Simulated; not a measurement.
A set of 12 reactions (group exchange), with CCSD(T)/CBS values in kJ/mol:

```csv
reaction,ΔE
`O[SiH](Cl)[SiH](Cl)Cl` + `NC(=O)CO` → `Cl[SiH2][SiH](Cl)Cl` + `NC(=O)C(O)O`,141.5
`C[O][SnH]([CH3])[SeH]` + `C=C(N)Cl` → `C=C(Cl)[SeH]` + `C[O][SnH]([CH3])[NH2]`,90.9
`B[SiH](Cl)[SnH3]` + `C1C[SiH2]1` → `[SnH3][CH]1C[SiH2]1` + `B[SiH2]Cl`,39.2
`C=COC(C)=O` + `O[SiH2][SiH](O)F` → `C=C[Si@@H](O)[Si@@H](O)F` + `CC(=O)O`,-71.8
`CC(C)CCO` + GeH₄ → `O[CH2][GeH3]` + `CC(C)C`,-2.8
`BCB(C)C` + `C=S` → `CB(C)C=S` + `BC`,-2.6
`Cn1cccc1` + `OCCCO` → `CC(O)CCO` + `c1cc[nH]c1`,-46.3
`[SiH]N([SiH3])[SiH3]` + `FC1=CCC1(F)F` → `F[Si]N([SiH3])[SiH3]` + `FC1(F)C=CC1`,-267.4
`[NH2][Al]([F])[Cl]` + `C=C(O)Br` → `[F][Al]([Cl])[Br]` + `C=C(N)O`,-87.6
`C#C[Se]BF` + `[SiH3]S` → `FB[SiH2]S` + `C#C[SeH]`,101.1
`[GeH3][GeH2][GeH2][GeH3]` + `CF` → `F[CH2][GeH2][GeH3]` + `[GeH3][GeH3]`,75.5
`[SiH3][SiH]1O[CH2][AlH]1` + `BCBr` → `BC([SiH3])Br` + `[CH2]1O[SiH2][AlH]1`,11.8
```

Program: an electronic-structure code. Geometries: PBE0-D4/def2-TZVP. ΔE: electronic, gas phase. CBS: MP2 limit from def2 TZ/QZ plus the TZ coupled-cluster correction, frozen cores. This one scheme is used for every species. DFT in def2-TZVPP. B3LYP here is the variant with VWN-RPA as its local correlation; programs differ in this. def2 core potentials past Kr. For Br, Ge, Se, Sn outer-core shells are correlated without core-valence functions, which leaves a few kJ/mol of doubt a bond. Scalar relativity is left out up to krypton. Each species was taken in one conformer, which may not be the lowest. Close contacts that the SMILES don't draw, and that count in the energies: Br···B 2.32 Å in `BCBr`.

(1) Give the mean, mean absolute and largest difference (level minus CCSD(T)/CBS, kJ/mol) for: PBE-D4, B3LYP-D4, ωB97X-V, ωB97M-V, B2PLYP, PBE, r2SCAN, PBE0, MP2/def2-TZVPP, SCS-MP2/def2-TZVPP, SCS-MP2/def2-QZVPP, HF/CBS(def2), MP2/CBS(def2), CCSD/CBS(def2). (Best estimate.)

The largest T1 diagnostic in the set is 0.016, for `C=S` (customary mark 0.02).

CCSD(T)/CBS is a level of theory with its own doubt, and the functionals carry their triple-zeta basis error, so these figures describe this set and don't rank the functionals.

Results:

(1) The calculation gave: 
```csv
level,mean,mean absolute,largest
PBE-D4,6.0,10.8,37.9
B3LYP-D4,1.9,4.3,9.6
ωB97X-V,-0.8,5.6,10.0
ωB97M-V,0.1,3.7,6.3
B2PLYP,0.4,2.8,6.1
PBE,5.4,12.0,37.2
r2SCAN,3.2,7.3,22.8
PBE0,3.5,9.5,21.3
MP2/def2-TZVPP,0.7,3.3,9.1
SCS-MP2/def2-TZVPP,-0.8,4.4,-12.6
SCS-MP2/def2-QZVPP,-1.2,4.4,-12.0
HF/CBS(def2),-6.9,13.3,-63.6
MP2/CBS(def2),0.4,4.5,-10.9
CCSD/CBS(def2),-1.4,2.4,-10.4
```

Wall-clock times of runs on species here (4 to 18 atoms): PBE-D4/def2-TZVPP single point (48 runs), 0.7 to 24 s each on 2 to 4 threads, plus one NVIDIA H100 GPU for 7 of the runs; wB97X-V/def2-TZVPP single point (48 runs), 1.8 to 18 s each on 2 to 4 threads, plus one NVIDIA H100 GPU for 7 of the runs; CCSD(T)/def2-QZVPP single point (6 runs), 6.5 to 33 s each on 2 threads, plus one NVIDIA H100 GPU for 3 of the runs; PBE0-D4/def2-TZVP vibrational analysis (35 runs), 7.5 s to 3.4 min each on 2 to 4 threads, plus one NVIDIA H100 GPU for 2 of the runs. They ran on various AMD EPYC, Arm Neoverse and Intel Xeon processors (where recorded). Some hosts and some GPUs were shared, and the program was a development build.
